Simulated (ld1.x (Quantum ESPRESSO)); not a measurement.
Logarithmic derivatives: Br, TM semilocal

ld1.x (Quantum ESPRESSO) 7.5 input, shortened:

```
&input
   title='Br', zed=35., rel=1, dft='PZ', iswitch=3,
   config='[Ar] 3d10 4s1.5 4p5.5'
 /
 &inputp
   pseudotype=1, tm=.true., lloc=2,
   nlcc=.false.
 /
3
4S  1  0   1.50   0.00  1.45  1.45  0.0
3P  2  1   6.00   0.00  0.90  0.90  0.0
3D  3  2  10.00   0.00  1.15  1.15  0.0
 &test
   configts(1)='3p6 3d10 4s1.5 4p5.5'
 /
```

Occupied shells without a wave of their own: 4p. They enter only through the test configuration that unscreens the potential.

The phase is arctan(r·u′/u) with u = r·R(r), unwrapped; energies in Ry, scanned from -15 to 5 Ry. A pole is an energy at which the radial function vanishes at the test radius. The pseudo phase is shifted by a multiple of π to meet the all-electron one at the reference energy, and phase errors are pseudo minus all-electron; the curves can meet again beyond the range given. Levels narrower than the energy grid can be missing from the lists of poles.

```csv
channel,radius (bohr),reference energy (Ry),"poles, all-electron","poles, pseudo",unbroken range about the reference energy with phases within 0.05 rad,phase error 1 Ry above the reference energy (rad)
s,1.61,-1.52,3.40,3.10,the whole range,-0.002
p,1.61,-12.79,-12.74,-12.74,the whole range,-0.000
d,1.61,-4.98,-4.84,-4.84,below -0.1,+0.005
```

Phases in the d channel:

```
E (Ry)  all-electron  pseudo
-15.00         1.408   1.408
-14.04         1.402   1.402
-13.08         1.395   1.396
-12.12         1.388   1.389
-11.16         1.380   1.380
-10.20         1.370   1.371
 -9.24         1.358   1.359
 -8.28         1.343   1.344
 -7.32         1.322   1.323
 -6.36         1.285   1.287
 -5.40         1.106   1.111
 -4.44        -1.742  -1.738
 -3.48        -1.830  -1.824
 -2.52        -1.883  -1.872
 -1.56        -1.943  -1.925
 -0.60        -2.028  -1.994
  0.36        -2.171  -2.100
  1.32        -2.456  -2.282
  2.28        -3.081  -2.643
  3.24        -3.860  -3.303
  4.20        -4.268  -3.928
```

Timing: the calculation behind this needed 2 s (wall time) on one thread (processor not recorded).
